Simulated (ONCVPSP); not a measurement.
# actinium: ONCV pseudisation with LDA (Perdew-Wang 92), fully relativistic reference atom.

| Property | Result |
| --- | --- |
| Element | actinium |
| Generator | ONCVPSP 4.0.1 |
| Type | optimised norm-conserving Vanderbilt (ONCV) |
| Functional | LDA (Perdew-Wang 92) |
| Relativity | fully relativistic |
| Frozen core | [Xe] 4f14 5d10 |
| Valence charge | 11 |
| Reference configuration | 6s2 6p6 6d1 (charge +2) |
| Partial waves | 6s: rc 2.55 bohr, ncon 5, nbas 9, qcut 5 1/bohr, 2 projectors, debl 2.6 Ha; 6p: rc 1.92 bohr, ncon 3, nbas 6, qcut 3.7 1/bohr, 2 projectors, debl 0.5 Ha; 6d: rc 4.00 bohr, ncon 4, nbas 9, qcut 3.4 1/bohr, 1 projector; f scattering state at 0.19 Ha: rc 4.20 bohr, ncon 4, nbas 7, qcut 2.5 1/bohr, 1 projector |
| Local potential | polynomial inside 1.25 bohr (lpopt 5, dvloc0 6 Ha) |
| Core correction | Teter function, fcfact 4, rcfact 1.65 |

Open shells are filled in proportion to 2j + 1.

In the s channel the program set the typed energies aside and used -1.953, 0.050 Ha. In the p channel the program set the typed energies aside and used -1.134, 0.250 Ha (j = l + 1/2; the other j can differ). In the f channel the program set the typed energies aside and used -0.442 Ha (j = l + 1/2; the other j can differ).

All-electron outer shells of the reference configuration (LDA (PZ), scalar-relativistic, ld1.x):

```
shell  level (eV)  outermost node (bohr)  outermost maximum (bohr)
   6p      -32.69                   0.95                      1.75
   6d      -13.56                   1.17                      2.49
```

Calculated quality:

```json
{"Cutoffs needed": "26 Ha and 44 Ha (the cutoffs (Ha) at which the residual kinetic energy of the hardest occupied pseudo-wave falls to 1 and 0.1 mHa per electron)", "Ghost test": "ghosts flagged at negative energy: s at -67.0 eV; GHOST(+) flagged for f7/2 at 9.4 eV, f5/2 at 10.0 eV, p3/2 at 52.3 eV, p1/2 at 84.6 eV; a true bound ghost makes a file unfit for plane-wave use", "Configuration tests": "1 of 4 tests not solved or not reliable", "rms error of d²Exc/dni dnj": "9.36 mHa without and 2.44 mHa with the model core"}
```

Generation and tests took about 7.5 s on one core of a shared server CPU.
